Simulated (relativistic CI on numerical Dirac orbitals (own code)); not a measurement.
**Lr VI: sensitivity of the levels to the model**

Base calculation: Dirac-Coulomb-Breit CI, orbitals from a KLI potential per configuration, QED by a radiative potential, valence Slater integrals scaled by 0.85, P86 correlation energy added to each configuration.

CI space (outside the closed core [Xe] 4f14): 5d¹⁰5f¹²6s²6p⁶, 5d¹⁰5f¹³6s²6p⁵, 5d¹⁰5f¹²6s²6p⁵6d, 5d¹⁰5f¹¹6s²6p⁶6d, 5d¹⁰5f¹¹6s²6p⁶7s, 5d¹⁰5f¹¹6s²6p⁶5g, 5d¹⁰5f¹¹6s²6p⁶7p, 5d¹⁰5f¹²6s²6p⁵7s, 5d¹⁰5f¹¹6s²6p⁶7d, 5d¹⁰5f¹¹6s²6p⁶8s, 5d¹⁰5f¹¹6s²6p⁶6f, 5d¹⁰5f¹¹6s²6p⁶8d, 5d¹⁰5f¹¹6s²6p⁶9s, 5d¹⁰5f¹³6s6p⁶, 5d¹⁰5f¹²6s6p⁶6f, 5d¹⁰5f¹²6s²6p⁵7d, 5d¹⁰5f¹²6s²6p⁵8s, 5d¹⁰5f¹¹6s²6p⁶6g, 5d¹⁰5f¹²6s²6p⁵9s, 5d¹⁰5f¹¹6s6p⁶7s², 5d⁹5f¹³6s²6p⁶, 5d¹⁰5f¹⁴6p⁶, 5d¹⁰5f¹⁴6p⁵6d. Double excitations out of closed p, d and f shells are left out; levels of such configurations are missing from the list, as are those of other unlisted configurations, and high levels can miss mixing partners.

Variants: (1) self-excluded LDA correlation estimate; (2) Slater integrals left unscaled; (3) QED terms removed; (4) non-relativistic limit. Shifts of the energy above 5d¹⁰5f¹²6s²6p⁶ ³H6, in cm⁻¹, for the lowest level and the first level of each name with at least 55 % of one term (blank where a level changes its place among those of its configuration and J or its character, or is not in the variant):

```tsv
Level	Base	Δ(1)	Δ(2)	Δ(3)	Δ(4)
5d¹⁰5f¹²6s²6p⁶ ³H6	0.0	0.0	0.0	0.0	0.0
5d¹⁰5f¹²6s²6p⁶ ³F4	3577.6	-1.3	+661.2	+5.4	
5d¹⁰5f¹²6s²6p⁶ ³H5	19728.9	+0.2	-28.6	-73.3	-19728.9
5d¹⁰5f¹²6s²6p⁶ ³F3	24934.7	-0.6	+802.1	-71.9	-18352.9
5d¹⁰5f¹²6s²6p⁶ ³P0	36435.4	+0.1	+5524.7	-14.5	-9255.9
5d¹⁰5f¹²6s²6p⁶ ³P2	36877.4	0.0	+2825.3	-74.9	
5d¹⁰5f¹²6s²6p⁶ ¹I6	41847.6	+0.1	+4005.9	-70.2	-16274.2
5d¹⁰5f¹²6s²6p⁶ ³H4	42942.5	-0.4	+384.6	-147.0	
5d¹⁰5f¹²6s²6p⁶ ³P1	45262.9	+0.3	+4416.4	-73.5	-18083.4
5d¹⁰5f¹²6s²6p⁶ ¹S0	87742.3	0.0	+9114.7	-130.7	-24598.8
5d¹⁰5f¹³6s²6p⁵ ³F4	100265.2	-270.1	+17.1	+493.4	-113410.9
5d¹⁰5f¹³6s²6p⁵ ³G5	101160.6	-271.2	+283.8	+498.4	-107382.2
5d¹⁰5f¹³6s²6p⁵ ³F3	118034.6	-270.6	+105.3	+424.6	-131180.3
5d¹⁰5f¹³6s²6p⁵ ³F2	123890.4	-270.5	+1026.1	+423.5
```

At this charge configurations can still be misplaced by up to about 7 % of their energy. Levels and lines within the n = 5 or 6 shells can be off by up to 10 % or somewhat more, and those that change n by about 2 %, since core polarisation is missing. Levels that differ in their count of f electrons can be misplaced by several ten thousand cm⁻¹, since the correlation energy of f electrons is missing or only estimated; rates across such gaps can be off by orders of magnitude.

Ionisation energy from the two ground configurations alone: base 79.52 eV; self-excluded LDA correlation estimate 79.81 eV; Slater integrals left unscaled 79.2 eV; QED terms removed 79.47 eV. The NIST ASD value (theoretical) is 80 eV.

LS names give the leading component of a level, which can be under half, so a name can repeat, a term be missing and a line seem to break the LS rules.

Time and hardware: 5 timed runs behind this took 4.8 to 7.4 s of wall time each (median 7.4 s), on one thread of Arm Neoverse V2. The hosts were shared, so the times are rough.
